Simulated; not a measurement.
Values are calculated unless marked as measured or tabulated.
Species: Bk. Configuration: [Xe] 4f14 5d10 5f9 6s1 6p6 7s2 6f1 (not the ground configuration). Code: a radial shooting solver on a logarithmic mesh with Libxc functionals. Model: Dirac Kohn-Sham, PBE, spin-unpolarised, spherical densities, finite nucleus; open shells fill j = l - 1/2 first; Fermi nuclear charge, rms radius 5.82 fm (estimated from 0.836 A^(1/3) + 0.57 fm).

Radial electron density D(r) = 4 pi r^2 rho(r):

r (bohr)  D(r) (e/bohr)
0.003201          104.6
0.004625          133.9
0.006683          152.9
0.009579          152.8
0.01384           138.8
0.02              139.4
0.02889           171.9
0.04141           189.3
0.05983           159.8
0.08645           169.5
0.1239            179.8
0.179             121.6
0.2587            137.7
0.3708            91.36
0.5357            47.81
0.774             38.60
1.109             19.66
1.603             9.289
2.316             2.971
3.319             1.035
4.796            0.2836
6.929           0.03433
9.932           0.03576
14.35           0.07477
20.73           0.05134
29.72          0.004696

D(r) has 5 maxima, at r = 0.00797, 0.0388, 0.109, 0.267, 16.2 bohr, and minima at 0.0168, 0.0685, 0.192, 8.00 bohr, inside which lie 2.11, 10.83, 30.25, 96.03 electrons.

Cost: the run behind this took 0.32 s on one thread (processor not recorded).
